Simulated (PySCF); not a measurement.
# Finite-field polarisability of In⁺ (indium, charge +1)

[Kr] 4d10 5s2, closed-shell 1S. Computed with PySCF 2.14 in aug-cc-pwCVTZ-DK3 (10s9p7d4f1g, 109 functions), with scalar relativity by spin-free X2C-1e. Frozen: [Kr] 4d10. Energy changes in a uniform field (μhartree):

| axis | F (au) | HF | MP2 | CCSD | CCSD(T) |
| --- | --- | --- | --- | --- | --- |
| x | 0.0026 | -100.073 | -96.637 | -94.367 | -94.367 |
| x | 0.0052 | -400.374 | -386.632 | -377.562 | -377.562 |

Task: Derive α along x at CCSD(T) from the two fields.

Result: With ΔE = −αF²/2 − γF⁴/24, α = −(16 ΔE(F) − ΔE(2F))/(6F²) = 27.92 bohr³.

Task: And the mean polarisability at each level?

Result: HF 29.61, MP2 28.59, CCSD 27.92, CCSD(T) 27.92 bohr³.
